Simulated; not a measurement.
Reading a saddle point

A first-order saddle point of BPH₅Br, closed shell, PBE0-D4/def2-TZVP, with one imaginary mode of 417i cm⁻¹:

B1  (-0.725, -0.093, -0.550)
Br2  (1.287, -0.912, -1.581)
H3  (-1.332, -1.114, -0.506)
H4  (-0.967, 0.791, -1.308)
H5  (0.766, -0.236, -0.211)
P6  (-0.280, 0.571, 1.229)
H7  (0.810, 1.457, 1.058)
H8  (0.441, -0.465, 1.868)
(Å)

Program: an electronic-structure code. Basis: def2-TZVPP and def2-QZVPP. Cores are frozen in the correlated methods. Filled d shells of the heavier atoms are correlated. The def2 sets are not built for correlating such inner shells, so the correlated values are less sure here. Extrapolation: Hartree–Fock as exp(−7.88 √X), correlation as X^−2.97.

(1) Which contacts change along the imaginary mode, and what lies on either side? (Judge from chemistry; the calculation decides.)

(2) Which side is lower, and how far does the saddle lie above each? (Judge from chemistry; the value comes from the calculation.)

The T1 diagnostic stays at or below 0.013.

Answers

(1) The calculation gives: The step is BH₂Br ([BH2][Br]) + PH₃ → BPH₄ ([BH2][PH2]) + HBr, with the molecules in contact on both sides. Shortening one way: Br2–H5; lengthening the same way: B1–Br2, H5–P6.
| pair | one side (Å) | saddle (Å) | other side (Å) |
| --- | --- | --- | --- |
| Br2–H5 | 3.37 | 1.61 | 1.43 |
| B1–Br2 | 2.03 | 2.40 | 3.51 |
| H5–P6 | 1.40 | 1.95 | 2.70 |

(2) Computed: The side with B1–Br2, H5–P6 short is lower by 132.3 kJ/mol; the saddle lies 169.2 kJ/mol above it and 36.9 kJ/mol above the other (CCSD(T) at an estimated basis limit (MP2 extrapolated from triple and quadruple zeta, plus CCSD(T) − MP2 in triple zeta); electronic energies).

Labels in which every atom is bracketed show which atoms are joined, not bond orders.

For scale, one of the runs: CCSD(T)/def2-TZVPP, 191 basis functions (an equivalent command: `dft run in.yaml --threads 4`). Hardware: 4 CPU threads, shared host. Wall time 46 s; peak host memory 2 GiB.
